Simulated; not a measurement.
bromotrifluoromethane cation (CBrF₃), SMILES FC(F)(F)Br (connectivity only; charge and spin as stated), charge +1, multiplicity 2. Atoms are numbered in the order given.

```xyz
5

F      1.0786     0.6227    -1.4196
C      0.0036     0.0021    -1.1843
F      0.0027    -1.2446    -1.3986
F     -1.0765     0.6247    -1.3986
Br    -0.0085    -0.0049     1.2648
```
Charge +1, spin multiplicity 2.

Geometry optimised at B3LYP-D3(BJ)/def2-SVP. The spin state was assumed, not searched.

Two levels are set side by side: PBE-D3(BJ)/def2-SVP and B3LYP-D3(BJ)/def2-SVP. Each level has its own optimised geometry; the coordinates shown are those of the second. Differences are taken from unrounded values.

```
quantity              B3LYP-D3(BJ)  PBE-D3(BJ)  PBE-D3(BJ) minus B3LYP-D3(BJ)
--------------------  ------------  ----------  -----------------------------
mean bond length (Å)         1.264       1.280                          0.016
bond F1–C2 (Å)               1.263       1.279                          0.015
bond C2–F3 (Å)               1.265       1.281                          0.016
bond C2–F4 (Å)               1.265       1.281                          0.016
```

Exact exchange shortens and stiffens bonds; PBE has none. Differences between two approximate levels are no errors against the true value.
